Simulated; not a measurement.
Reaction (formal hydrolysis of a C–O bond): `BOCO[SiH3]` + H₂O → `OCO[SiH3]` + `BO`

Gas-phase electronic energies from the program, PBE0-D4/def2-TZVP geometries. CCSD(T)/CBS adds triple-zeta CCSD(T) − MP2 to the extrapolated MP2 energy (def2 sets, frozen cores). This one scheme is used for every species. DFT in def2-TZVPP. Each species was taken in one conformer, which may not be the lowest.

```csv
level,ΔE (kcal/mol),difference from CCSD(T)/CBS
LDA (SPW92),0.5,-1.4
PBE-D4,0.3,-1.6
r2SCAN-D4,0.4,-1.5
B97M-V,0.2,-1.7
r2SCAN0-D4,0.5,-1.4
BHLYP-D4,1.1,-0.8
ωB97M-V,0.7,-1.2
revPBE,-1.1,-3.0
r2SCAN0,0.2,-1.7
CCSD(T)/def2-SVP,-0.8,-2.7
HF/def2-TZVPP,-0.4,-2.3
CCSD/def2-TZVPP,1.0,-0.9
CCSD(T)/def2-TZVPP,1.2,-0.7
HF/CBS(def2),-0.2,-2.1
MP2/CBS(def2),2.1,0.2
CCSD/CBS(def2),1.6,-0.3
CCSD(T)/CBS,1.9,0
```

Largest T1 diagnostic among the species: 0.014.

In def2-TZVPP, CCSD(T) changes the Hartree–Fock value by +1.6 kcal/mol (the triples alone add +0.2 kcal/mol) and MP2 changes it by +1.9 kcal/mol. The D4 term adds +1.4 kcal/mol with B3LYP and +0.8 kcal/mol with PBE0; it sums over pairs of atoms, weighted by their polarisabilities, and B3LYP, whose exchange is more repulsive, gets the larger term.

B3LYP here is the variant with VWN-RPA as its local correlation; programs differ in this.

CCSD(T)/CBS has its own doubt, a few kJ/mol and more with outer-core shells, so smaller differences from it don't rank the levels.

Wall-clock times of runs on species here (3 to 12 atoms): PBE-D4/def2-TZVPP single point (4 runs), 0.25 to 3.2 s each; CCSD(T)/def2-SVP single point (4 runs), 0.15 to 7 s each; B97M-V/def2-TZVPP single point (4 runs), 0.55 to 12 s each; PBE0-D4/def2-TZVP vibrational analysis (4 runs), 0.8 s to 3.2 min each. They ran on 2 to 4 threads of Arm Neoverse V1 or Arm Neoverse V2 (where recorded). Some hosts were shared with other jobs. The program was a development build.
